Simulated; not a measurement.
Reactions of `[SiH3][GeH]1[CH2][Se]1`.

Calculated with an electronic-structure code (gas phase, PBE0-D4/def2-TZVP geometries, no zero-point term in ΔE). CCSD(T)/CBS adds triple-zeta CCSD(T) − MP2 to the extrapolated MP2 energy (def2 sets, frozen cores). def2 core potentials past Kr. For Ge, In, Mg, Se, Sn outer-core shells are correlated without core-valence functions, which leaves a few kJ/mol of doubt a bond. Scalar relativity is left out up to krypton. Each species was taken in one conformer, which may not be the lowest.

```tsv
reaction	CCSD(T)/CBS(def2) (eV)
`[SiH3][GeH]1[CH2][Se]1` + `[F][GeH]1[BH][CH2]1` → `[F][Ge]1([SiH3])[BH][CH2]1` + `[CH2]1[GeH2][Se]1`	0.05
`[SiH3][GeH]1[CH2][Se]1` + `[OH][In]([SH])[O][SiH3]` → `[SiH3][O][In]([SH])[O][SiH3]` + `[CH2]1[GeH2][Se]1`	-0.73
`[SiH3][GeH]1[CH2][Se]1` + `C[O][Mg][OH]` → `C[O][Mg][O][SiH3]` + `[CH2]1[GeH2][Se]1`	-0.98
`[SiH3][GeH]1[CH2][Se]1` + `N=[C]1[CH2][GeH2]1` → `[SiH3]/N=[C]1/[CH2][GeH2]1` + `[CH2]1[GeH2][Se]1`	?
`[SiH3][GeH]1[CH2][Se]1` + `[OH][Sn][O][SiH3]` → `[SiH3][O][Sn][O][SiH3]` + `[CH2]1[GeH2][Se]1`	?
`[SiH3][GeH]1[CH2][Se]1` + `C=C(F)S` → `C=C(F)S[SiH3]` + `[CH2]1[GeH2][Se]1`	-0.30
```

Fill in the missing values. (An estimate is asked.)

Computed: `[SiH3][GeH]1[CH2][Se]1` + `N=[C]1[CH2][GeH2]1` → `[SiH3]/N=[C]1/[CH2][GeH2]1` + `[CH2]1[GeH2][Se]1`: -0.21 eV; `[SiH3][GeH]1[CH2][Se]1` + `[OH][Sn][O][SiH3]` → `[SiH3][O][Sn][O][SiH3]` + `[CH2]1[GeH2][Se]1`: -0.76 eV.

Largest T1 diagnostic: 0.016, for `[OH][Sn][O][SiH3]`.

Wall times of runs on species here (7 to 13 atoms): PBE0-D4/def2-TZVP relaxation (14 runs), 18 to 74 s each on 2 to 4 threads, plus one NVIDIA H100 GPU for 2 of the runs; PBE0-D4/def2-TZVP vibrational analysis (10 runs), 66 s to 2.4 min each on 2 to 4 threads, plus one NVIDIA H100 GPU for one of the runs. They ran on various AMD EPYC, Arm Neoverse and Intel Xeon processors. The hosts and some GPUs were shared, and the program was a development build.
